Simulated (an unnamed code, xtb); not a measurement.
Ranking isomers of C5H7FO2S

10 gas-phase structures of C5H7FO2S, from a drawn sample of its isomers (lower ones may exist). Each was relaxed with GFN2-xTB; where two conformers were screened, the lower at r2SCAN-D4/def2-SVP is listed:

A. `CC1=C(F)CS(=O)(=O)C1`, a singlet
B. `O=S1(=O)C=C(F)CCC1`, a singlet
C. `O=S1(=O)C=C(CF)CC1`, a singlet
D. `O=S1(=O)CC=C(CF)C1`, a singlet
E. `CC1=C[C@H](F)S(=O)(=O)C1`, a singlet
F. `O=S1(=O)C=CCC[C@@H]1F`, a singlet
G. `C[C@@H]1C(=O)[C@@H](CF)[S@]1=O`, a singlet
H. `C[S@@](=O)C1=C[C@@H](F)CO1`, a singlet
I. `O=S1(=O)C=CC[C@H](F)C1`, a singlet
J. `COC1=CC[C@@H](F)[S@]1=O`, a singlet

Problem. Which do you expect lowest at r2SCAN-D4/def2-SVP, and how would the others follow?

Solution. Calculated order at r2SCAN-D4/def2-SVP: G (0.0), B (2.6), A (3.0), I (6.5), D (8.6), E (9.4), C (9.5), H (11.1), F (12.0), J (14.8) kcal/mol. Less than 1 kcal/mol parts B and A; D and E; E and C; H and F, so the order within those pairs means little. CCSD(T)/def2-SVP + ΔMP2/def2-TZVPP after further relaxation puts B lowest instead.

Energies above the lowest of each column, in kcal/mol; the last columns are at B3LYP/def2-SVP geometries and were run for some of them only (a dash: not run or not comparable):

```tsv
structure	GFN2-xTB	HF/STO-3G	r2SCAN-D4/def2-SVP	B3LYP/def2-SVP	CCSD(T)/def2-SVP + ΔMP2/def2-TZVPP
G	2.9	1.2	0.0	0.0	12.2
B	3.7	131.8	2.6	8.6	0.0
A	0.0	124.4	3.0	–	–
I	7.4	139.5	6.5	–	–
D	2.9	132.1	8.6	–	–
E	3.6	136.7	9.4	–	–
C	6.7	135.5	9.5	–	–
H	9.6	0.0	11.1	–	–
F	11.3	141.2	12.0	–	–
J	11.2	4.9	14.8	–	–
```

CCSD(T)/def2-SVP + ΔMP2/def2-TZVPP puts B lowest of those it was run on; GFN2-xTB picks A, HF/STO-3G picks H, r2SCAN-D4/def2-SVP picks G, B3LYP/def2-SVP picks G. CCSD(T)/def2-SVP + ΔMP2/def2-TZVPP orders those it was run on as B (0.0), G (12.2) kcal/mol. Some further structures that were screened fall inside this span and aren't listed. Flexible structures stand in one conformer each, not always the lowest. Frequencies (GFN2-xTB) were run for B, G alone. The ΔMP2 step shifts differences by up to 21.6 kcal/mol, which makes them less sure. ΔMP2 is the change of the MP2 energy from the smaller to the larger basis.

Over these structures GFN2-xTB departs from r2SCAN-D4/def2-SVP by 2.4 kcal/mol on average once a common shift is removed. The r2SCAN-D4/def2-SVP energy: about 3 s on a shared host (unnamed code).

Hardware used for the timed runs behind this: 4 threads of Arm Neoverse V1. The machines were shared with other jobs. The unnamed code was a development build.
